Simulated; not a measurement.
Input (PBE0/def2-TZVPD):

Input:
```yaml
crystal:
  periodic: [false, false, false]
  atoms:
    - {symbol: Sr, position_ang: [-0.00000000, -0.00000000, -0.33687817]}
    - {symbol: O, position_ang: [0.00000000, 0.00000000, 1.60017132]}
basis:
  gaussian:
    orbitals: def2-TZVPD
hamiltonian:
  xc: {name: PBE0}
total_charge: 1
magnetization: {spin_polarized: true, initial_magnetization: 1}
```

Output:

```
WARN dft: RAYON_NUM_THREADS=1 ignored (pool sized by the plan → 1); use --threads N
Functional definition: PBE0
integrals: 0.01 GiB planned
506 factors; their error is unknown
mean field: 0.20 GiB planned
mean field evaluation 1: about -2849.2220 eV, gradient 8.2e1 eV
mean field evaluation 2: about -2649.3656 eV, gradient 1.4e2 eV
mean field evaluation 4: about -2873.3463 eV, gradient 1.1e1 eV
mean field evaluation 8: about -2873.8268 eV, gradient 3.2e-2 eV
mean field evaluation 16: about -2873.8375 eV, gradient 4.1e-5 eV
mean field -2873.83750295 eV, -105.6115802762 hartree, gradient 7.0e-6 eV, S^2 0.754629; 1 other end points of the search recorded, 0 dependent functions left out
reference -2873.83753358 eV, -105.6115814021 hartree; 9, 8 occupied and 64, 65 virtual orbitals, 506 factors
Total energy: -2873.83753358 eV, -105.6115814021 hartree
```
